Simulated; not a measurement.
The numbers below are computed, except where a source is named.
Species: Ce+. Configuration: [Kr] 4d10 4f1 5s1.5 5p6 5d2 6d0.5 (fractional occupations, a model configuration). Code: a radial shooting solver on a logarithmic mesh with Libxc functionals. Model: scalar-relativistic Kohn-Sham, OLYP, spin-polarised, spherical densities, finite nucleus; open shells are filled with parallel spins first (spin-orbit coupling, left out, can overturn this in heavy ions); Fermi nuclear charge, rms radius 4.8771 fm.

Normalised radial functions P(r) = r R(r), r in bohr:

| r | 5s down | 5p down | 6s up |
|---|---|---|---|
| 0.005234 | 0.1181 | 0.0121 | 0.0453 |
| 0.008595 | 0.1452 | 0.0277 | 0.0557 |
| 0.014 | 0.1446 | 0.0591 | 0.0554 |
| 0.02299 | 0.0774 | 0.1155 | 0.0296 |
| 0.03746 | -0.0768 | 0.1850 | -0.0295 |
| 0.06102 | -0.2315 | 0.2017 | -0.0888 |
| 0.1002 | -0.1310 | 0.0368 | -0.0499 |
| 0.1632 | 0.2622 | -0.2560 | 0.1009 |
| 0.2681 | 0.2137 | -0.1776 | 0.0796 |
| 0.4367 | -0.4559 | 0.3725 | -0.1758 |
| 0.7171 | -0.1063 | 0.2045 | -0.0168 |
| 1.168 | 0.8877 | -0.6902 | 0.3142 |
| 1.903 | 0.7014 | -0.7848 | -0.0834 |
| 3.125 | 0.1344 | -0.2496 | -0.5865 |
| 5.091 | 0.0057 | -0.0238 | -0.3885 |
| 8.36 | 0.0000 | -0.0003 | -0.0785 |
| 13.62 | 0.0000 | 0.0000 | -0.0026 |
| 22.36 | 0.0000 | 0.0000 | 0.0000 |

5s down: eigenvalue -46.978 eV, 4 radial nodes at r = 0.0302, 0.120, 0.315, 0.752 bohr, <r> = 1.51 bohr, 90 % of the charge inside 2.16 bohr. 5p down: eigenvalue -29.448 eV, 3 radial nodes at r = 0.107, 0.317, 0.805 bohr, <r> = 1.74 bohr, 90 % of the charge inside 2.54 bohr. 6s up (empty): eigenvalue -9.025 eV, 5 radial nodes at r = 0.0302, 0.119, 0.313, 0.731, 1.79 bohr, <r> = 3.84 bohr, 90 % of the charge inside 5.56 bohr.

Time and hardware: the run behind this took 0.45 s of wall time on one thread (processor not recorded).
